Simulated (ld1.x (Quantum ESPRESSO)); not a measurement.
**Pseudopotential generation for Ag: PAW, Wu–Cohen, fully relativistic.**

Input for ld1.x (Quantum ESPRESSO) 7.5:

```
&input
   title='Ag', zed=47., rel=2, dft='WC', iswitch=3,
   config='[Kr] 4d9 5s0 5p0', rel_dist='average',
   nld=5, rlderiv=1.65, eminld=-11.0, emaxld=5.0, deld=0.04
 /
 &inputp
   pseudotype=3, lpaw=.true., tm=.true., lloc=-1, rcloc=1.05,
   nlcc=.false.,
   which_augfun='BESSEL', rmatch_augfun=1.00,
   file_pseudopw='Ag.UPF', file_wfcaegen='ae.wfc', file_wfcncgen='nc.wfc', file_beta='beta', file_chi='chi', file_wfcusgen='us.wfc'
 /
6
4S  1  0   2.00   0.00  1.25  1.35  0.0
5S  2  0   0.00   0.00  1.25  1.35  0.0
4P  2  1   6.00   0.00  1.30  1.45  0.0
5P  3  1   0.00   0.00  1.30  1.45  0.0
4D  3  2   9.00   0.00  1.20  1.50  0.0
4D  3  2   0.00  -1.00  1.20  1.50  0.0
 &test
   configts(1)='4s2 4p6 4d9 5s0 5p0'
 /
```

Command:

```bash
ld1.x < Ag.in > Ag.out
```

Resulting log (shortened: banner, matrices, multipoles, cross overlaps and the repeated all-electron block are left out):

```
Program LD1 v.7.5
     --------------------------- All-electron run ----------------------------

     Ag
     dirac relativistic calculation

     atomic number is 47.00
     dft =WC   lsd =0 sic =0 latt =0  beta=0.20 tr2=1.0E-14
     Exchange-correlation= WC
                           (   1   4  11   4   0   0   0)
     mesh =1237 r(mesh) =  99.46963 a.u. xmin = -7.00 dx = 0.01250
     1 Ry =  13.60569312 eV, c = 137.03599908

     n l j   nl                  e(Ry)          e(Ha)          e(eV)
     Spin orbit split results
     1 0 0.5 1S 1( 2.00)     -1862.0672      -931.0336    -25334.7144
     2 0 0.5 2S 1( 2.00)      -275.5164      -137.7582     -3748.5911
     2 1 0.5 2P 1( 2.00)      -256.2062      -128.1031     -3485.8626
     2 1 1.5 2P 1( 4.00)      -243.3180      -121.6590     -3310.5094
     3 0 0.5 3S 1( 2.00)       -51.8638       -25.9319      -705.6435
     3 1 0.5 3P 1( 2.00)       -44.1774       -22.0887      -601.0647
     3 1 1.5 3P 1( 4.00)       -41.9032       -20.9516      -570.1226
     4 0 0.5 4S 1( 2.00)        -8.6360        -4.3180      -117.4981
     4 1 0.5 4P 1( 2.00)        -6.2091        -3.1045       -84.4785
     4 1 1.5 4P 1( 4.00)        -5.8299        -2.9149       -79.3192
     3 2 1.5 3D 1( 4.00)       -28.2757       -14.1378      -384.7100
     3 2 2.5 3D 1( 6.00)       -27.8177       -13.9088      -378.4789
     4 2 1.5 4D 1( 3.60)        -2.1514        -1.0757       -29.2711
     4 2 2.5 4D 1( 5.40)        -2.1059        -1.0529       -28.6517
     5 0 0.5 5S 1( 0.00)        -1.5222        -0.7611       -20.7110
     5 1 0.5 5P 1( 0.00)        -1.0670        -0.5335       -14.5168
     5 1 1.5 5P 1( 0.00)        -1.0333        -0.5167       -14.0593
     Averaged results
     1 0     1S 1( 2.00)     -1862.0672      -931.0336    -25334.7144
     2 0     2S 1( 2.00)      -275.5164      -137.7582     -3748.5911
     2 1     2P 1( 6.00)      -247.6140      -123.8070     -3368.9604
     3 0     3S 1( 2.00)       -51.8638       -25.9319      -705.6435
     3 1     3P 1( 6.00)       -42.6613       -21.3307      -580.4366
     4 0     4S 1( 2.00)        -8.6360        -4.3180      -117.4981
     4 1     4P 1( 6.00)        -5.9563        -2.9781       -81.0390
     3 2     3D 1(10.00)       -28.0009       -14.0004      -380.9713
     4 2     4D 1( 9.00)        -2.1241        -1.0620       -28.8995
     5 0     5S 1( 0.00)        -1.5222        -0.7611       -20.7110
     5 1     5P 1( 0.00)        -1.0445        -0.5223       -14.2118

     final scf error:  7.7E-15 reached in  28 iterations

     Etot =  -10630.888216 Ry,   -5315.444108 Ha, -144640.602695 eV

     Ekin =   11125.786778 Ry,    5562.893389 Ha,  151374.040647 eV
     Encl =  -25710.293862 Ry,  -12855.146931 Ha, -349806.368385 eV
     Eh   =    4249.777612 Ry,    2124.888806 Ha,   57821.170034 eV
     Exc  =    -296.158744 Ry,    -148.079372 Ha,   -4029.444992 eV

     normalization and overlap integrals

     s(1S/1S) =  1.000000  <r> =   0.0311  <r2> =    0.0013  r(max) =   0.0202
     s(2S/2S) =  1.000000  <r> =   0.1346  <r2> =    0.0214  r(max) =   0.1136
     s(2P/2P) =  1.000000  <r> =   0.1141  <r2> =    0.0160  r(max) =   0.0885
     s(2P/2P) =  1.000000  <r> =   0.1192  <r2> =    0.0173  r(max) =   0.0930
     s(3S/3S) =  1.000000  <r> =   0.3685  <r2> =    0.1554  r(max) =   0.3328
     s(3P/3P) =  1.000000  <r> =   0.3601  <r2> =    0.1508  r(max) =   0.3206
     s(3P/3P) =  1.000000  <r> =   0.3710  <r2> =    0.1599  r(max) =   0.3287
     s(4S/4S) =  1.000000  <r> =   0.9095  <r2> =    0.9377  r(max) =   0.8186
     s(4P/4P) =  1.000000  <r> =   0.9742  <r2> =    1.0873  r(max) =   0.8606
     s(4P/4P) =  1.000000  <r> =   1.0050  <r2> =    1.1572  r(max) =   0.8824
     s(3D/3D) =  1.000000  <r> =   0.3438  <r2> =    0.1410  r(max) =   0.2725
     s(3D/3D) =  1.000000  <r> =   0.3473  <r2> =    0.1437  r(max) =   0.2759
     s(4D/4D) =  1.000000  <r> =   1.2991  <r2> =    2.0208  r(max) =   1.0124
     s(4D/4D) =  1.000000  <r> =   1.3155  <r2> =    2.0731  r(max) =   1.0252
     s(5S/5S) =  1.000000  <r> =   2.5204  <r2> =    7.1633  r(max) =   2.1976
     s(5P/5P) =  1.000000  <r> =   3.0163  <r2> =   10.2925  r(max) =   2.6178
     s(5P/5P) =  1.000000  <r> =   3.1002  <r2> =   10.8613  r(max) =   2.6841

     ------------------------ End of All-electron run ------------------------

     --------------------- Generating PAW atomic setup --------------------

      Generating local potential from pseudized AE potential:
      Matching radius rcloc =   1.0500

      Local pseudo, rcloc= 1.051 Estimated cut-off energy=    22.18 Ry

      Computing core charge for PAW:

       r > 0.59 : true rho core
       r < 0.59 : rho core = a sin(br)/r    a=  45.25  b=   4.57

      Integrated core pseudo-charge :   7.44

     Fully relativistic calculation: |psi|^2

     Wfc 4S LC norm =  0.99955535 SC norm =  0.00044374 missing  0.00000090
     Speed at rcutus      0.989 a.u.,  v/c =  0.007214,  (v/c)^2 = -0.00005205

     Wfc 5S LC norm =  0.99993487 SC norm =  0.00005982 missing  0.00000532
     Speed at rcutus      0.676 a.u.,  v/c =  0.004936,  (v/c)^2 =  0.00002437

     Wfc 4P LC norm =  0.99961233 SC norm =  0.00038706 missing  0.00000061
     Speed at rcutus      0.580 a.u.,  v/c =  0.004235,  (v/c)^2 = -0.00001794

     Wfc 4P LC norm =  0.99963228 SC norm =  0.00036503 missing  0.00000269
     Speed at rcutus      0.478 a.u.,  v/c =  0.003486,  (v/c)^2 = -0.00001215

     Wfc 5P LC norm =  0.99995466 SC norm =  0.00004244 missing  0.00000290
     Speed at rcutus      0.480 a.u.,  v/c =  0.003502,  (v/c)^2 =  0.00001227

     Wfc 5P LC norm =  0.99995677 SC norm =  0.00003541 missing  0.00000782
     Speed at rcutus      0.399 a.u.,  v/c =  0.002910,  (v/c)^2 =  0.00000847

     Wfc 4D LC norm =  0.99977183 SC norm =  0.00022805 missing  0.00000012
     Speed at rcutus      1.272 a.u.,  v/c =  0.009283,  (v/c)^2 =  0.00008617

     Wfc 4D LC norm =  0.99977690 SC norm =  0.00021200 missing  0.00001110
     Speed at rcutus      1.290 a.u.,  v/c =  0.009415,  (v/c)^2 =  0.00008864
      Wfc-us  4S rcutus= 1.350  Estimated cut-off energy=    29.55 Ry
      Wfc-us  5S rcutus= 1.350  Estimated cut-off energy=    58.25 Ry
      Wfc-us  4P rcutus= 1.455  Estimated cut-off energy=    39.91 Ry
      Wfc-us  4P rcutus= 1.455  Estimated cut-off energy=    39.66 Ry
      Wfc-us  5P rcutus= 1.455  Estimated cut-off energy=    72.84 Ry
      Wfc-us  5P rcutus= 1.455  Estimated cut-off energy=    71.36 Ry
      Wfc-us  4D rcutus= 1.492  Estimated cut-off energy=    52.00 Ry
      Wfc-us  4D rcutus= 1.492  Estimated cut-off energy=    51.92 Ry
      Wfc-us  4D rcutus= 1.492  Estimated cut-off energy=    57.62 Ry
      Wfc-us  4D rcutus= 1.492  Estimated cut-off energy=    57.07 Ry

     Required augmentation: BESSEL   radius:    1.000000
     Suggested rho cutoff for augmentation:  96.86 Ry

     Estimated PAW energy = -554.256815 Ryd

     ------------------- End of pseudopotential generation -------------------

     Computing logarithmic derivative in   1.65885
     Computing logarithmic derivative in   1.65885
     Computing the partial wave expansion
     R is outside the sphere for l=    0 j= 0.50
     R is outside the sphere for l=    0 j= 0.50
     R is outside the sphere for l=    1 j= 0.50
     R is outside the sphere for l=    1 j= 0.50
     R is outside the sphere for l=    1 j= 1.50
     R is outside the sphere for l=    1 j= 1.50
     R is outside the sphere for l=    2 j= 1.50
     R is outside the sphere for l=    2 j= 1.50
     R is outside the sphere for l=    2 j= 2.50
     R is outside the sphere for l=    2 j= 2.50

     ---------------------- Testing the pseudopotential ----------------------

     Ag
     dirac relativistic calculation

     atomic number is 47.00   valence charge is 19.00
     dft = SLA  PW   WCX  PBC   lsd =0 sic =0 latt =0  beta=0.20 tr2=1.0E-14
     mesh =1237 r(mesh) =  99.46963 xmin = -7.00 dx = 0.01250

     n l  j  nl             e AE (Ry)       e PS (Ry)    De AE-PS (Ry)
     1 0 0.5 4S   1( 2.00)       -8.63595       -8.63594       -0.00001
     2 1 0.5 4P   1( 2.00)       -6.20905       -6.20905       -0.00001
     2 1 1.5 4P   1( 4.00)       -5.82985       -5.82985       -0.00000
     3 2 1.5 4D   1( 3.60)       -2.15138       -2.15138       -0.00001
     3 2 2.5 4D   1( 5.40)       -2.10586       -2.10587        0.00001
     2 0 0.5 5S   1( 0.00)       -1.52223       -1.52222       -0.00002
     3 1 0.5 5P   1( 0.00)       -1.06697       -1.06694       -0.00002
     3 1 1.5 5P   1( 0.00)       -1.03334       -1.03333       -0.00001

     eps = 4.9E-15  iter =  6

     Etot =  -10630.888216 Ry,   -5315.444108 Ha, -144640.602695 eV
     Etotps =  -554.256809 Ry,    -277.128405 Ha,   -7541.048056 eV

     Ekin =     395.240929 Ry,     197.620465 Ha,    5377.526794 eV
     Encl =    -881.946033 Ry,    -440.973016 Ha,  -11999.487071 eV
     Ehrt =     228.607203 Ry,     114.303601 Ha,    3110.359443 eV
     Ecxc =    -296.158908 Ry,    -148.079454 Ha,   -4029.447222 eV

     ---------------------- End of pseudopotential test ----------------------
```

Generation and configuration tests took about 2.2 s on one core of a shared server CPU.
